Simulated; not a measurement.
trans-MoCpCl(CO)2(PEt3) (C₁₃H₂₀ClMoO₂P), relaxed as a singlet with RKS PBE-D4/def2-SVP, starting from the GFN2-xTB geometry. Force threshold 0.03 eV/Å.

In the def2 sets Mo takes a core potential; there is no spin–orbit coupling. Another isomer (singlet) lies 0.18 eV lower at PBE0-D4/def2-TZVP; other spin states weren't run for this one.

Start:

Cartesian coordinates in Å:
```
C -3.7711 0.5778 0.5006
C -2.9954 1.6324 -0.0088
C -1.8605 1.7711 0.8146
C -1.9576 0.8037 1.8687
C -3.1371 0.0651 1.6612
C -1.1033 -2.1123 0.3351
C 1.7541 -1.3774 -0.6171
C 1.4273 -1.9283 -1.9983
C 1.2405 1.4191 -1.1815
C 2.7344 1.5741 -1.4469
C 1.4843 0.4666 1.4983
C 1.3191 -0.6305 2.5426
C -1.3290 -0.3509 -1.9931
Cl -3.3054 -1.9112 -1.2513
Mo -1.6927 -0.3207 -0.0905
O -0.8341 -3.1815 0.6494
O -1.2240 -0.2971 -3.1333
P 0.6826 0.0236 -0.1032
H -4.7479 0.2818 0.1385
H -3.2749 2.2873 -0.8227
H -1.1814 2.6168 0.8073
H -1.3701 0.8125 2.7778
H -3.5733 -0.6499 2.3462
H 2.7932 -1.0327 -0.5703
H 1.6184 -2.1631 0.1315
H 1.4963 -1.1534 -2.7595
H 2.1240 -2.7243 -2.2550
H 0.4178 -2.3408 -2.0152
H 0.8500 2.3266 -0.7067
H 0.7070 1.2987 -2.1290
H 3.3012 1.6652 -0.5233
H 3.1218 0.7326 -2.0149
H 2.9031 2.4764 -2.0319
H 2.5446 0.6726 1.3274
H 1.0085 1.3928 1.8377
H 2.0046 -1.4526 2.3549
H 1.5220 -0.2444 3.5395
H 0.3027 -1.0254 2.5212
```

```
step  energy (eV)  largest force component (eV/Å)  SCF passes
   1  -41523.0406                           2.231          27
   2  -41523.5351                           0.615          30
   3  -41523.5687                           0.174          24
   4  -41523.5755                           0.089          24
   5  -41523.5776                           0.051          25
   6  -41523.5787                           0.020          24
   7  -41523.5793                           0.024          24
   8  -41523.5798                           0.022          24
   9  -41523.5801                           0.022          24
```

Force components are those of the run's own axes.

End:

```xyz
38

C    -3.840    0.593    0.566
C    -3.077    1.631   -0.037
C    -1.875    1.785    0.731
C    -1.923    0.848    1.831
C    -3.143    0.102    1.718
C    -1.108   -2.112    0.476
C     1.728   -1.412   -0.672
C     1.418   -1.955   -2.065
C     1.259    1.436   -1.192
C     2.766    1.631   -1.365
C     1.445    0.440    1.522
C     1.315   -0.649    2.587
C    -1.365   -0.230   -2.050
Cl   -3.399   -1.946   -1.185
Mo   -1.762   -0.359   -0.123
O    -0.760   -3.146    0.902
O    -1.196   -0.056   -3.195
P     0.675    0.018   -0.124
H    -4.778    0.185    0.173
H    -3.351    2.197   -0.936
H    -1.106    2.550    0.564
H    -1.200    0.770    2.651
H    -3.491   -0.687    2.394
H     2.785   -1.080   -0.588
H     1.582   -2.206    0.088
H     1.527   -1.183   -2.853
H     2.108   -2.787   -2.313
H     0.383   -2.345   -2.118
H     0.787    2.340   -0.753
H     0.768    1.294   -2.176
H     3.293    1.773   -0.400
H     3.237    0.771   -1.884
H     2.968    2.531   -1.981
H     2.514    0.683    1.339
H     0.963    1.384    1.855
H     1.872   -1.567    2.310
H     1.722   -0.297    3.557
H     0.258   -0.946    2.746
```

By distances, no bond broke or formed. The bond that changes most is Mo15–P18, from 2.40 to 2.47 Å (atoms count from 1).

The force fell under the threshold at step 6, but the optimiser went on. No frequencies were taken in this run, so the end may be a saddle point.

Hardware: 2 threads of AMD EPYC 7R13 on a shared host and a share (18 GiB) of an NVIDIA H100 80GB HBM3. Wall time 39 s, peak host memory 1.1 GiB.
